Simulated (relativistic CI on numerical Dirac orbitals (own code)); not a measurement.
Energy levels of Pa XC

These numbers are calculated, not measured: Dirac-Coulomb-Breit CI, KLI orbitals optimised for each configuration, model QED (radiative potential, 1s self-energy scaled to tabulated hydrogen-like ionisation energies), unscaled Slater integrals (own radial code, finite nucleus).

CI space: 1s2, 1s 2s, 1s 2p, 1s 3s, 1s 3p, 1s 3d, 1s 4s, 1s 4p, 1s 4d, 1s 4f, 1s 5s, 1s 5p, 1s 5d, 1s 5f, 1s 5g, 1s 6s, 1s 6p, 1s 6d, 2s2. Levels of other configurations are missing.

```csv
No.,Configuration,Term,J,E (10³ cm⁻¹),%,Lifetime (s),jj configuration (%)
1,1s2,1S,0,0,100,,closed (100)
2,1s 2s,3S,1,755223,100,9.48e-15,1s 2s (100)
3,1s 2p,3P°,1,756397,67,3.46e-17,1s 2p1/2 (100)
4,1s 2s,1S,0,757232,100,,1s 2s (100)
5,1s 2p,3P°,0,757244,100,,1s 2p1/2 (100)
6,1s 2p,3P°,2,789835,100,3.76e-15,1s 2p3/2 (100)
7,1s 2p,1P°,1,790347,67,2.05e-17,1s 2p3/2 (100)
8,1s 3s,3S,1,905769,100,1.00e-15,1s 3s (100)
9,1s 3p,3P°,1,906066,67,1.16e-16,1s 3p1/2 (100)
10,1s 3p,3P°,0,906283,100,4.77e-16,1s 3p1/2 (100)
11,1s 3s,1S,0,906300,100,1.08e-15,1s 3s (100)
12,1s 3p,3P°,2,916040,100,8.35e-16,1s 3p3/2 (100)
13,1s 3d,3D,2,916109,60,1.93e-16,1s 3d3/2 (100)
14,1s 3d,3D,1,916174,100,2.02e-16,1s 3d3/2 (100)
15,1s 3p,1P°,1,916201,67,6.57e-17,1s 3p3/2 (100)
16,1s 3d,3D,3,918680,100,2.37e-16,1s 3d5/2 (100)
17,1s 3d,1D,2,918721,60,2.24e-16,1s 3d5/2 (100)
18,1s 4s,3S,1,956815,100,1.56e-15,1s 4s (100)
19,1s 4p,3P°,1,956932,67,2.74e-16,1s 4p1/2 (100)
20,1s 4p,3P°,0,957017,100,8.36e-16,1s 4p1/2 (100)
21,1s 4s,1S,0,957027,100,1.64e-15,1s 4s (100)
22,1s 4p,3P°,2,961088,100,1.35e-15,1s 4p3/2 (100)
23,1s 4d,3D,2,961118,60,4.34e-16,1s 4d3/2 (100)
24,1s 4d,3D,1,961146,100,4.58e-16,1s 4d3/2 (100)
25,1s 4p,1P°,1,961156,67,1.52e-16,1s 4p3/2 (100)
26,1s 4d,3D,3,962212,100,5.47e-16,1s 4d5/2 (100)
27,1s 4f,3F°,3,962213,57,1.01e-15,1s 4f5/2 (100)
28,1s 4f,3F°,2,962225,100,1.02e-15,1s 4f5/2 (100)
29,1s 4d,1D,2,962230,60,5.08e-16,1s 4d5/2 (100)
30,1s 4f,3F°,4,962732,100,1.07e-15,1s 4f7/2 (100)
31,1s 4f,1F°,3,962741,57,1.07e-15,1s 4f7/2 (100)
32,1s 5s,3S,1,979798,100,2.57e-15,1s 5s (100)
33,1s 5p,3P°,1,979856,67,5.33e-16,1s 5p1/2 (100)
34,1s 5p,3P°,0,979897,100,1.45e-15,1s 5p1/2 (100)
35,1s 5s,1S,0,979904,100,2.64e-15,1s 5s (100)
36,1s 5p,3P°,2,981958,100,2.24e-15,1s 5p3/2 (100)
37,1s 5d,3D,2,981974,60,8.25e-16,1s 5d3/2 (100)
38,1s 5d,3D,1,981988,100,8.73e-16,1s 5d3/2 (100)
39,1s 5p,1P°,1,981993,67,2.94e-16,1s 5p3/2 (100)
40,1s 5d,3D,3,982534,100,1.05e-15,1s 5d5/2 (100)
41,1s 5f,3F°,3,982535,57,1.93e-15,1s 5f5/2 (100)
42,1s 5f,3F°,2,982541,100,1.93e-15,1s 5f5/2 (100)
43,1s 5d,1D,2,982544,60,9.66e-16,1s 5d5/2 (100)
44,1s 5g,3G,4,982802,55,3.42e-15,1s 5g7/2 (100)
45,1s 5f,3F°,4,982802,100,2.04e-15,1s 5f7/2 (100)
46,1s 5g,3G,3,982805,100,3.43e-15,1s 5g7/2 (100)
47,1s 5f,1F°,3,982806,57,2.05e-15,1s 5f7/2 (100)
48,1s 5g,3G,5,982959,100,3.51e-15,1s 5g9/2 (100)
49,1s 5g,1G,4,982962,55,3.51e-15,1s 5g9/2 (100)
50,1s 6s,3S,1,992027,100,4.07e-15,1s 6s (100)
51,1s 6p,3P°,1,992060,67,9.22e-16,1s 6p1/2 (100)
52,1s 6p,3P°,0,992084,100,2.34e-15,1s 6p1/2 (100)
53,1s 6s,1S,0,992088,100,4.15e-15,1s 6s (100)
54,1s 6p,3P°,2,993264,100,3.56e-15,1s 6p3/2 (100)
55,1s 6d,3D,2,993273,60,1.41e-15,1s 6d3/2 (100)
56,1s 6d,3D,1,993281,100,1.49e-15,1s 6d3/2 (100)
57,1s 6p,1P°,1,993284,67,5.06e-16,1s 6p3/2 (100)
58,1s 6d,3D,3,993597,100,1.79e-15,1s 6d5/2 (100)
59,1s 6d,1D,2,993603,60,1.65e-15,1s 6d5/2 (100)
```

Energies count from the lowest computed level; ° marks odd parity; lifetimes are radiative, by E1, M1, E2, M2 decay to levels of this space only; some are left blank where a channel outside the calculation adds to the decay or the decay crosses a small, uncertain gap. Filled j subshells are mostly left out of the jj labels.

The mean weight of the leading LS term, summed over parents, in these 59 levels is 85 %, and that of the leading jj configuration (from the same eigenvectors) 100 %, so jj coupling describes them better and the LS labels are nominal.

At this charge energies of transitions that change n are usually good to better than 1 %, and those within a shell (Δn = 0) to a few per cent.

LS names give the leading component of a level, which can be under half, so a name can repeat, a term be missing and a line seem to break the LS rules.

A run of the calculation behind this needed 2.2 s on one thread (processor not recorded).
